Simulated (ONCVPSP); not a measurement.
## Ra (Z = 88), ONCV: configuration errors across variants

Ra, optimised norm-conserving Vanderbilt (ONCV), made with ONCVPSP 4.0.1 (LDA (Perdew-Zunger), scalar-relativistic). Core [Xe] 4f14 5d10, reference 6s2 6p6 7s2. Waves: 6s+7s: rc 3.00 bohr, ncon 5, nbas 8, qcut 4.7 1/bohr, 2 projectors; 6p: rc 3.50 bohr, ncon 5, nbas 8, qcut 4.7 1/bohr, 2 projectors, debl 3.4 Ha; d scattering state at 0.41 Ha: rc 3.05 bohr, ncon 4, nbas 9, qcut 3.3 1/bohr, 2 projectors, debl 2.5 Ha. Local part: polynomial inside 2.75 bohr (lpopt 1, dvloc0 0 Ha). Core correction: none.

In the d channel the program set the typed energies aside and used 0.050, 2.550 Ha.

All-electron excitation energies from the reference (eV): (1) 6s2 6p6 7s1 5.646; (2) 6s2 6p6 7s0 16.002; (3) 6s2 6p6 7s1.5 2.255; (4) 6s2 6p6 6d1 7s1 2.009.

Errors AE − PS in meV (a dash: test not solved or not reliable):

```csv
change,(1),(2),(3),(4),bound ghosts,GHOST(+) flags above zero
base,-0.8,-1.9,-0.3,-3.7,none,none
"p: rc 2.4; local potential polynomial inside 2.40 bohr (lpopt 1, dvloc0 0 Ha)",-1.0,-3.2,-0.4,-3.5,none,none
p: rc 2.84,-1.0,-3.1,-0.4,-3.7,none,none
p: rc 3.36,-0.9,-2.2,-0.4,-3.7,none,none
p: rc 3.8,-0.8,-2.0,-0.3,-3.7,none,none
p: rc 4.28,-0.9,-2.5,-0.4,-3.7,none,none
p: rc 5,-1.1,-4.0,-0.4,-3.8,none,none
```

Q: Give the same row for: p: rc 4.64.

A: -1.0, -3.3, -0.4, -3.8; bound ghosts: none; GHOST(+) flags above zero: none.

Timing: 8 timed runs behind this needed 5.2 to 6.7 s of wall time each (median 6 s), on one thread (processor not recorded).
